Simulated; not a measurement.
Consider the formal exchange of groups at the Al–S bond: `C/C=C\[S][AlH2]` + CH₄ → `[CH3][AlH2]` + `C/C=C/S`.

Calculated with an electronic-structure code (gas phase, PBE0-D4/def2-TZVP geometries, no zero-point term in ΔE). CCSD(T)/CBS is the MP2 limit (def2-TZVPP, def2-QZVPP) plus CCSD(T) − MP2 in def2-TZVPP, frozen cores. This one scheme is used for every species. Double bonds are as drawn, so ΔE can hold a change between cis and trans. Functionals use def2-TZVPP. Each species was taken in one conformer, which may not be the lowest.

`C/C=C\[S][AlH2]`:

Z-matrix (Å, degrees):
```
C
C 1 1.486
H 1 1.089 2 111.8
H 1 1.096 2 108.5 3 -119.6
H 1 1.092 2 111.6 3 122.8
C 2 1.353 1 127.2 3 9.3
H 2 1.089 1 116.5 3 -177.2
Al 6 2.254 2 92.7 1 -73.8
S 6 1.774 2 125.7 1 -11.6
H 6 1.087 2 117.9 1 172.7
H 8 1.580 6 119.5 2 26.2
H 8 1.581 6 104.3 2 -116.3
```

CH₄:

Z-matrix (Å, degrees):
```
C
H 1 1.090
H 1 1.090 2 109.5
H 1 1.090 2 109.5 3 -120.0
H 1 1.090 2 109.5 3 120.0
```

`[CH3][AlH2]`:

Cartesian coordinates in Å:
```
C -0.880 0.165 0.008
Al 1.035 -0.203 -0.041
H -1.483 -0.716 -0.224
H -1.166 0.486 1.018
H -1.168 0.973 -0.669
H 1.588 -1.659 0.280
H 2.074 0.954 -0.373
```

`C/C=C/S`:

Z-matrix (Å, degrees):
```
C
C 1 1.490
H 1 1.095 2 111.2
H 1 1.092 2 111.4 3 120.6
H 1 1.095 2 111.2 3 -118.8
C 2 1.328 1 124.0 3 -120.6
H 2 1.088 1 116.8 3 59.4
S 6 1.748 2 128.3 1 180.0
H 6 1.087 2 120.4 1 0.1
H 8 1.343 6 97.1 2 0.0
```

| level | ΔE (kcal/mol) |
| --- | --- |
| ωB97M-V | 29.8 |
| PBE | 28.5 |
| r2SCAN | 30.8 |
| MP2/def2-QZVPP | 32.1 |

Q: What does CCSD(T)/CBS give? (Best estimate.)

A: The calculation gave: +30.1 kcal/mol. The listed levels differ from it by -0.3, -1.6, 0.7, 2.0 kcal/mol.

Largest T1 diagnostic among the species: 0.012.

In def2-TZVPP, CCSD(T) changes the Hartree–Fock value by +4.7 kcal/mol (the triples alone add +1.3 kcal/mol) and MP2 changes it by +7.0 kcal/mol. From PBE to PBE0 (25 % exact exchange), in def2-TZVPP and without D4, ΔE moves by +0.8 kcal/mol.

CCSD(T)/CBS has its own doubt, a few kJ/mol and more with outer-core shells, so smaller differences from it don't rank the levels.

Wall times of runs on species here (5 to 12 atoms): PBE0-D4/def2-TZVPP single point (4 runs), 0.25 to 4 s each on 2 to 4 threads; B97M-V/def2-TZVPP single point (3 runs), 1 to 11 s each on 2 threads; PBE0-D4/def2-TZVP relaxation (4 runs), 0.85 to 39 s each on 2 to 4 threads; MP2/def2-QZVPP single point (2 runs), 25 to 30 s each on 2 to 4 threads; CCSD(T)/def2-TZVPP single point (4 runs), 0.55 s to 2.9 min each on 2 to 4 threads; CCSD(T)/def2-QZVPP single point (2 runs), 4.8 s to 6.2 min each on 2 threads. They ran on Arm Neoverse V1 or Arm Neoverse V2 (where recorded). Some hosts were shared, so the times are rough. The program was a development build.
